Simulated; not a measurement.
Reactions of C$_{2}$H$_{9}$GeN (`C[NH][GeH2][CH3]`).

Calculated with an electronic-structure code (gas phase, PBE0-D4/def2-TZVP geometries, no zero-point term in ΔE). CBS: MP2 limit from def2 TZ/QZ plus the TZ coupled-cluster correction, frozen cores. This one scheme is used for every species. Functionals use def2-TZVPP. B3LYP here is the variant with VWN-RPA as its local correlation; programs differ in this. For Ga, Ge, Mg, Se outer-core shells are correlated without core-valence functions, which leaves a few kJ/mol of doubt a bond. Scalar relativity is left out up to krypton. One conformer a species, not always the lowest.

| reaction | RPA@PBE/def2-TZVPP (kcal/mol) | B3LYP-D4 (kcal/mol) | B2PLYP (kcal/mol) |
| --- | --- | --- | --- |
| `C[NH][GeH2][CH3]` + `[OH][GaH][OH]` → `C[O][GaH][OH]` + `C[NH][GeH3]` | 20.8 | 20.4 | 21.6 |
| `C[NH][GeH2][CH3]` + H₂Se → `[CH3][GeH2][SeH]` + CH₃NH₂ | -12.6 | -14.9 | -14.8 |
| `C[NH][GeH2][CH3]` + `[CH3][Mg][NH2]` → `C[CH2][Mg][NH2]` + `C[NH][GeH3]` | 13.0 | 13.4 | 13.6 |
| `C[NH][GeH2][CH3]` + CH₃SH → `C[S][GeH2][CH3]` + CH₃NH₂ | -9.6 | -11.7 | -11.0 |
| `C[NH][GeH2][CH3]` + GeH₄ → `[CH3][GeH2][GeH3]` + CH₃NH₂ | -5.6 | -7.4 | -6.9 |
| `C[NH][GeH2][CH3]` + `F[Si](F)(F)[SeH]` → `[CH3][GeH2][SeH]` + `CN[Si](F)(F)F` | -19.1 | -20.8 | -20.7 |
| `C[NH][GeH2][CH3]` + `C#N` → `[CH3][GeH2][C]#N` + CH₃NH₂ | -7.4 | -7.4 | -8.1 |
| `C[NH][GeH2][CH3]` + `F[BH][AlH2]` → `C[NH][GeH3]` + `C[B](F)[AlH2]` | -3.9 | -6.3 | -5.9 |

Q: Give the CCSD(T)/CBS values in the same order. (An estimate is asked.)

A: Computed: 23.2, -14.4, 14.2, -11.2, -7.0, -19.7, -7.1, -5.1 kcal/mol.

Largest T1 diagnostic: 0.015, for `[OH][GaH][OH]`.

Wall-clock times of runs on species here (3 to 13 atoms): PBE0-D4/def2-TZVPP single point (19 runs), 0.3 to 4.7 s each on 2 to 4 threads; PBE0-D4/def2-TZVP vibrational analysis (19 runs), 3.6 s to 4.5 min each on 2 to 4 threads, plus one NVIDIA H100 GPU for one of the runs. They ran on various AMD EPYC, Arm Neoverse and Intel Xeon processors (where recorded). Some hosts and some GPUs were shared with other jobs. The program was a development build.
